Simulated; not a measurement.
A set of 12 reactions (ligand exchange), with CCSD(T)/CBS values in kJ/mol:

```json
{"reaction": "`CC(C)(C)[CH2][Ge]([F])([F])[F]` + `CCNCC` → `CC[N](CC)[Ge]([F])([F])[F]` + `CC(C)(C)C`", "ΔE": "-20.1"}
{"reaction": "`[GaH2][GaH][GeH3]` + `C[SiH2]N` → `C[SiH2][NH][GeH3]` + `[GaH2][GaH2]`", "ΔE": "35.6"}
{"reaction": "`C=[C](C)[GaH][OH]` + HBr → `[OH][GaH][Br]` + `C=CC`", "ΔE": "-136.3"}
{"reaction": "`[BH2][GaH][CH2]CCl` + `C[SeH]` → `[BH2][GaH][Se]C` + `CCCl`", "ΔE": "-126.0"}
{"reaction": "`[NH2][GeH]([OH])[SbH2]` + H₂S → `[NH2][GeH]([OH])[SH]` + `[SbH3]`", "ΔE": "-10.5"}
{"reaction": "`O[SiH2][GaH][Br]` + `[SiH3]S` → `O[SiH2]S[SiH3]` + `[GaH2][Br]`", "ΔE": "-63.1"}
{"reaction": "`C[B]([SiH3])[GaH2]` + NH₃ → `N[B]([SiH3])[GaH2]` + CH₄", "ΔE": "-137.4"}
{"reaction": "`[CH3][Sn]([CH3])([CH3])[F]` + HCl → `[CH3][Sn]([CH3])([F])[Cl]` + CH₄", "ΔE": "-120.9"}
{"reaction": "`F[SiH](S)[O][GeH3]` + `BNC` → `B[N](C)[GeH3]` + `O[SiH](F)S`", "ΔE": "35.5"}
{"reaction": "`O[SiH2][SiH](O)O` + `O[SiH](S)Cl` → `O[SiH](O)S[SiH](O)Cl` + `O[SiH3]`", "ΔE": "-95.5"}
{"reaction": "`B[Si](C)(C)S` + H₂S → `C[Si](C)(S)S` + BH₃", "ΔE": "-67.2"}
{"reaction": "`[CH3][Al]1[O][CH]1[SiH3]` + `[OH][Al]([F])[F]` → `[F][Al]([F])[O][SiH3]` + `[CH3][Al]1[CH2][O]1`", "ΔE": "-100.6"}
```

Gas-phase electronic energies from the program, PBE0-D4/def2-TZVP geometries. CCSD(T)/CBS adds triple-zeta CCSD(T) − MP2 to the extrapolated MP2 energy (def2 sets, frozen cores). This one scheme is used for every species. Functionals use def2-TZVPP. B3LYP here is the variant with VWN-RPA as its local correlation; programs differ in this. Elements past krypton have def2 core potentials. For Br, Ga, Ge, Sb, Se, Sn outer-core shells are correlated without core-valence functions, which leaves a few kJ/mol of doubt a bond. Scalar relativity is left out up to krypton. Each species was taken in one conformer, which may not be the lowest. Close contacts that the SMILES don't draw, and that count in the energies: Cl···Ga 2.80 Å in `[BH2][GaH][CH2]CCl`; S···B 2.08 Å in `B[Si](C)(C)S`.

Task: Give the mean, mean absolute and largest difference (level minus CCSD(T)/CBS, kJ/mol) for: r2SCAN-D4, PBE0-D4, B3LYP-D4, ωB97X-V, PBE, B3LYP, MP2/def2-TZVPP, SCS-MP2/def2-TZVPP, CCSD/def2-TZVPP, CCSD(T)/def2-TZVPP, HF/def2-QZVPP, SCS-MP2/def2-QZVPP, MP2/CBS(def2), CCSD/CBS(def2). (Estimate.)

Result: the program gave:
```
             level   mean  mean absolute  largest
         r2SCAN-D4    0.5            4.8     17.8
           PBE0-D4    3.3            5.7     21.4
          B3LYP-D4   -0.3            3.6     -8.6
           ωB97X-V   -1.1            3.7     -7.9
               PBE    8.2           10.0     38.7
             B3LYP    0.5            7.8     12.8
    MP2/def2-TZVPP   -3.2            3.7     -9.3
SCS-MP2/def2-TZVPP   -4.4            5.0    -10.5
   CCSD/def2-TZVPP   -1.3            3.7     -7.3
CCSD(T)/def2-TZVPP   -0.2            2.9     -6.4
     HF/def2-QZVPP  -14.8           18.8    -54.4
SCS-MP2/def2-QZVPP   -4.6            5.2    -11.2
     MP2/CBS(def2)   -3.0            3.5    -11.4
    CCSD/CBS(def2)   -1.1            2.4     -8.0
```

The largest T1 diagnostic in the set is 0.015, for `[CH3][Al]1[CH2][O]1` (customary mark 0.02).

CCSD(T)/CBS is a level of theory with its own doubt, and the functionals carry their triple-zeta basis error, so these figures describe this set and don't rank the functionals.

Wall times of runs on species here (2 to 20 atoms): PBE0-D4/def2-TZVPP single point (46 runs), 0.2 to 15 s each on 2 to 4 threads, plus one NVIDIA H100 GPU for 4 of the runs; r2SCAN-D4/def2-TZVPP single point (46 runs), 0.45 to 18 s each on 2 to 4 threads, plus one NVIDIA H100 GPU for 4 of the runs; wB97X-V/def2-TZVPP single point (46 runs), 0.45 to 16 s each on 2 to 4 threads, plus one NVIDIA H100 GPU for 4 of the runs; MP2/def2-QZVPP single point (39 runs), 4 to 48 s each on 2 to 4 threads, plus one NVIDIA H100 GPU for 6 of the runs; PBE0-D4/def2-TZVP relaxation (46 runs), 0.6 s to 2.4 min each on 2 to 4 threads, plus one NVIDIA H100 GPU for 6 of the runs; PBE0-D4/def2-TZVP vibrational analysis (40 runs), 1.5 s to 4.5 min each on 2 to 4 threads, plus one NVIDIA H100 GPU for one of the runs. They ran on various AMD EPYC, Arm Neoverse and Intel Xeon processors (where recorded). Some hosts and some GPUs were shared with other jobs. The program was a development build.
